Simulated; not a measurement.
Reactions of `NBOC[SiH2]F`.

Program: an electronic-structure code. Geometries: PBE0-D4/def2-TZVP. ΔE: electronic, gas phase. CCSD(T)/CBS is the MP2 limit (def2-TZVPP, def2-QZVPP) plus CCSD(T) − MP2 in def2-TZVPP, frozen cores. This one scheme is used for every species. DFT in def2-TZVPP. For Se outer-core shells are correlated without core-valence functions, which leaves a few kJ/mol of doubt a bond. Scalar relativity is left out up to krypton. Each species was taken in one conformer, which may not be the lowest.

| reaction | PBE0-D4 (eV) | HF/CBS(def2) (eV) | ωB97M-V (eV) | r2SCAN-D4 (eV) |
| --- | --- | --- | --- | --- |
| `NBOC[SiH2]F` + silanol → `NBO[SiH3]` + `OC[SiH2]F` | -0.05 | -0.08 | -0.03 | -0.04 |
| `NBOC[SiH2]F` + `N=CO` → `NB/N=C/O` + `OC[SiH2]F` | 0.46 | 0.55 | 0.50 | 0.48 |
| `NBOC[SiH2]F` + `PS` → `NBPS` + `OC[SiH2]F` | 1.09 | 1.40 | 1.20 | 1.15 |
| `NBOC[SiH2]F` + H₂S → `F[SiH2]CS` + `NBO` | -0.62 | -0.50 | -0.58 | -0.60 |
| `NBOC[SiH2]F` + CH₃NH₂ → `NBN` + `COC[SiH2]F` | 0.27 | 0.35 | 0.29 | 0.27 |
| `NBOC[SiH2]F` + `[SiH3][SeH]` → `NB[SiH2][SeH]` + `OC[SiH2]F` | 1.23 | 1.57 | 1.37 | 1.31 |

Q: Give the CCSD(T)/CBS values in the same order. (Best estimate.)

A: Computed: -0.02, 0.53, 1.16, -0.60, 0.33, 1.33 eV.

Largest T1 diagnostic: 0.015, for `NB/N=C/O`.

Wall-clock times of runs on species here: PBE0-D4/def2-TZVP vibrational analysis (13 runs), 2.9 s to 2.7 min each. They ran on 2 threads of various AMD EPYC and Arm Neoverse processors (where recorded). Some shared hosts; development build.
